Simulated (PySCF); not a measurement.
Molecule: `COC(=O)C1CC1`, C$_{5}$H$_{8}$O$_{2}$.

Molfile (atoms numbered from 1):
```
C5H8O2
     RDKit          3D

 15 15  0  0  0  0  0  0  0  0999 V2000
    2.6999    0.2847    0.4137 C   0  0  0  0  0  0  0  0  0  0  0  0
    1.4589   -0.3772    0.5786 O   0  0  0  0  0  0  0  0  0  0  0  0
    0.4099    0.1997   -0.0188 C   0  0  0  0  0  0  0  0  0  0  0  0
    0.4920    1.2180   -0.6603 O   0  0  0  0  0  0  0  0  0  0  0  0
   -0.8388   -0.5666    0.2073 C   0  0  0  0  0  0  0  0  0  0  0  0
   -1.8428   -0.5826   -0.9210 C   0  0  0  0  0  0  0  0  0  0  0  0
   -2.1210    0.2251    0.2926 C   0  0  0  0  0  0  0  0  0  0  0  0
    2.6726    1.2875    0.8657 H   0  0  0  0  0  0  0  0  0  0  0  0
    3.4508   -0.3362    0.9160 H   0  0  0  0  0  0  0  0  0  0  0  0
    2.9476    0.3963   -0.6522 H   0  0  0  0  0  0  0  0  0  0  0  0
   -0.7319   -1.4591    0.8263 H   0  0  0  0  0  0  0  0  0  0  0  0
   -2.3951   -1.5118   -1.0800 H   0  0  0  0  0  0  0  0  0  0  0  0
   -1.5519   -0.0461   -1.8276 H   0  0  0  0  0  0  0  0  0  0  0  0
   -2.8730   -0.1258    1.0033 H   0  0  0  0  0  0  0  0  0  0  0  0
   -2.0190    1.3101    0.2098 H   0  0  0  0  0  0  0  0  0  0  0  0
  1  2  1  0
  2  3  1  0
  3  4  2  0
  3  5  1  0
  5  6  1  0
  6  7  1  0
  7  5  1  0
  1  8  1  0
  1  9  1  0
  1 10  1  0
  5 11  1  0
  6 12  1  0
  6 13  1  0
  7 14  1  0
  7 15  1  0
M  END
```

Geometry PBE0-D3(BJ)/def2-SVP throughout; GIAO in PySCF, gas phase, one conformer, non-relativistic; equivalent atoms averaged; basis pcSseg-1.

(1) How do the shifts δ (against TMS, H2O at the same level) depend on the functional? (a selection of nuclei; ppm; last column core-seconds on shared hosts with different chips, so compare them loosely; the GGAs took longer than the global hybrids here, which isn't the general rule, and the cause wasn't traced)

(2) Which nucleus among those listed moves most, in ppm?

Answers

(1) 
```tsv
functional	kind	C3	C1	C5	O4	O2	H8/H9/H10	H11	H13/H15	H12/H14	core-s
LDA	LDA	182.6	53.4	15.8	403.3	215.3	3.71	1.54	0.92	0.78	16
OPBE	GGA	168.6	51.5	14.4	373.7	196.2	3.61	1.47	0.96	0.78	25
KT2	GGA	169.6	51.9	12.6	362.0	193.0	3.63	1.35	0.87	0.72	24
B97-D	GGA	172.9	52.9	14.0	372.8	197.2	3.66	1.40	0.93	0.75	21
PBE0	global hybrid	180.4	52.3	13.5	393.8	191.4	3.61	1.40	0.93	0.75	16
mPW1PW91	global hybrid	180.6	52.5	13.7	393.6	191.1	3.61	1.40	0.95	0.75	15
WP04	global hybrid	181.9	55.0	16.4	384.8	190.9	3.55	1.45	1.08	0.80	14
B97-2	global hybrid	177.1	52.2	13.3	382.6	188.1	3.61	1.38	0.94	0.75	14
wB97X-D	range-separated hybrid	181.7	52.8	13.7	392.2	185.5	3.61	1.37	0.95	0.75	18
```

(2) O4 (ester carbonyl oxygen): from 362.0 ppm with KT2 to 403.3 ppm with LDA. The smallest spread is 0.08 ppm, at H12/H14. Proton shifts span only some 12 ppm, so a few tenths of a ppm matter as much there as several ppm in carbon.
